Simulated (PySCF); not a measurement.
Screening by computed properties: pick the candidate that meets the target.

All species are isolated and taken at one optimised geometry (atoms past krypton carry core potentials, spin–orbit coupling is left out). Electronic properties by PySCF.

Dipoles, sizes and rotational constants follow the conformer. The torsions of the flexible species, by atom-mapped SMILES:
- `[CH3:1][C@H:2]([OH:3])[CH2:4][OH:5]`: C1–C2–C4–O5 63°, H–O3–C2–C1 45°, H–O5–C4–C2 48°
- `[CH3:1][CH2:2][CH2:3][CH2:4][F:5]`: C1–C2–C3–C4 178°, C2–C3–C4–F5 -61°
- `[CH2:1]=[CH:2]/[CH:3]=[CH:4]/[CH:5]([F:6])[F:7]`: C1–C2–C3–C4 180°, C3–C4–C5–F6 -127°

The conformers of `C=COC(=O)COCC` aren't listed.

(1) Wanted: lowest singlet excitation above 8 eV (TDDFT CAM-B3LYP/def2-SVPD) and HOMO–LUMO gap above 9 eV (CAM-B3LYP/def2-SVPD), at PBE0-D3(BJ)/def2-SVP geometries. Which candidate meets both?
A. `C[C@H](O)CO`
B. `CCCCF`
C. `C[N]=[W]([F])([F])([F])[F]`
D. `C=COC(=O)COCC`

(2) Wanted: static isotropic polarisability between 50 au and 74 au (CAM-B3LYP/def2-SVPD) and lowest triplet excitation (Tamm–Dancoff) above 4 eV (TDA CAM-B3LYP/def2-SVPD), at PBE0-D3(BJ)/def2-SVP geometries. Which candidate meets both?
A. `[O+]#[C-]->[Au][SiH3]`
B. `C=COC(=O)COCC`
C. `C[C@H](O)CO`
D. `C(C)CCF`
E. `C=C/C=C/C(F)F`

(3) Wanted: dipole moment between 2 D and 3.7 D (CAM-B3LYP/def2-SVPD) and HOMO energy below -9 eV (CAM-B3LYP/def2-SVPD), at PBE0-D3(BJ)/def2-SVP geometries. Which candidate meets both?
A. `[O+]#[C-]->[Au][SiH3]`
B. `C[C@H](O)CO`
C. `C(/C=C)=C\C(F)F`
D. `C[N]=[W]([F])([F])([F])[F]`
E. `CCCCF`

Results:

(1) B. Computed values:
```
                   species  lowest singlet excitation  HOMO–LUMO gap
C[N]=[W]([F])([F])([F])[F]                    4.40 eV        8.60 eV
             C=COC(=O)COCC                    5.74 eV        9.34 eV
               C[C@H](O)CO                    7.24 eV       10.24 eV
                     CCCCF                    8.93 eV       12.00 eV
```

(2) D. Computed values:
```csv
species,static isotropic polarisability,lowest triplet excitation (Tamm–Dancoff)
C[C@H](O)CO,48.4 au,6.94 eV
C(C)CCF,52.4 au,8.67 eV
C=C/C=C/C(F)F,69.7 au,3.15 eV
[O+]#[C-]->[Au][SiH3],79.3 au,3.85 eV
C=COC(=O)COCC,88.0 au,4.18 eV
```

(3) B. Computed values:
| species | dipole moment | HOMO energy |
| --- | --- | --- |
| CCCCF | 1.84 D | -10.59 eV |
| C(/C=C)=C\C(F)F | 2.43 D | -8.46 eV |
| C[C@H](O)CO | 2.67 D | -9.28 eV |
| [O+]#[C-]->[Au][SiH3] | 3.49 D | -8.59 eV |
| C[N]=[W]([F])([F])([F])[F] | 3.85 D | -10.74 eV |

Timing: 6 timed runs behind this (TDDFT CAM-B3LYP/def2-SVPD; inputs of 7 to 19 atoms) took 24 s to 12 min of wall time each (median 1.7 min), on one thread of Arm Neoverse N1 or Arm Neoverse V2 (where recorded). Some hosts were shared, so the times are rough.
